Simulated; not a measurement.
Values are calculated unless marked as measured or tabulated.
The arsenic ion As3+, configuration [Ne] 3s2 3p5 3d10 4s2 5s1 (not the ground configuration). Code: a radial shooting solver on a logarithmic mesh with Libxc functionals. Model: scalar-relativistic Kohn-Sham, PBEsol, spin-polarised, spherical densities, finite nucleus; open shells are filled with parallel spins first; Fermi nuclear charge, rms radius 4.0968 fm.

Local quantities along the radius. ELF = 1/(1 + alpha^2) is the electron localisation function; alpha = (tau - tau_W)/tau_unif compares the Pauli kinetic energy density with that of the uniform gas (summed over spins); -r V(r) is the screened charge that the Kohn-Sham potential of spin up presents (atomic units); 4 pi r^2 rho is in e/bohr. tau is taken from the large components.

| r (bohr) | ELF | alpha | -r V(r) | 4 pi r^2 rho |
|---|---|---|---|---|
| 0.001758 | 1.000 | 0.01821 | 32.79 | 1.026 |
| 0.002326 | 1.000 | 0.01847 | 32.71 | 1.703 |
| 0.003078 | 1.000 | 0.01923 | 32.61 | 2.790 |
| 0.004105 | 1.000 | 0.02069 | 32.47 | 4.559 |
| 0.005432 | 0.999 | 0.02304 | 32.29 | 7.193 |
| 0.007187 | 0.999 | 0.02683 | 32.05 | 11.03 |
| 0.009509 | 0.999 | 0.03307 | 31.74 | 16.30 |
| 0.01268 | 0.998 | 0.04423 | 31.32 | 23.15 |
| 0.01678 | 0.996 | 0.06450 | 30.79 | 30.50 |
| 0.0222 | 0.989 | 0.1059 | 30.12 | 36.99 |
| 0.02961 | 0.960 | 0.2046 | 29.25 | 40.50 |
| 0.03918 | 0.834 | 0.4460 | 28.21 | 39.36 |
| 0.05184 | 0.503 | 0.9931 | 26.95 | 35.10 |
| 0.06915 | 0.289 | 1.568 | 25.39 | 32.72 |
| 0.09149 | 0.415 | 1.187 | 23.65 | 37.11 |
| 0.1211 | 0.701 | 0.6533 | 21.67 | 45.27 |
| 0.1602 | 0.794 | 0.5093 | 19.45 | 46.62 |
| 0.2136 | 0.596 | 0.8230 | 16.98 | 36.02 |
| 0.2827 | 0.256 | 1.705 | 14.45 | 25.71 |
| 0.374 | 0.412 | 1.196 | 12.00 | 26.61 |
| 0.4988 | 0.717 | 0.6282 | 9.576 | 29.90 |
| 0.66 | 0.724 | 0.6168 | 7.565 | 23.24 |
| 0.8733 | 0.486 | 1.028 | 6.087 | 11.98 |
| 1.165 | 0.224 | 1.863 | 5.085 | 4.989 |
| 1.541 | 0.313 | 1.483 | 4.512 | 2.407 |
| 2.039 | 0.159 | 2.296 | 4.069 | 1.010 |
| 2.698 | 0.069 | 3.665 | 3.775 | 0.4810 |
| 3.598 | 0.937 | 0.2601 | 3.873 | 0.4368 |
| 4.761 | 0.999 | 0.03162 | 3.521 | 0.1826 |
| 6.3 | 1.000 | 0.007007 | 3.400 | 0.02384 |
| 8.402 | 1.000 | 0.002299 | 3.169 | 0.0006700 |

On this mesh the ELF has minima near r = 0.069, 0.28, 1.2, 2.4 bohr, which separate the shells, and maxima near 0.16 (0.79), 0.57 (0.75), 1.8 (0.35).

Timing: the run behind this needed 0.17 s (wall time) on one thread of Arm Neoverse V2. The host was shared with other jobs.
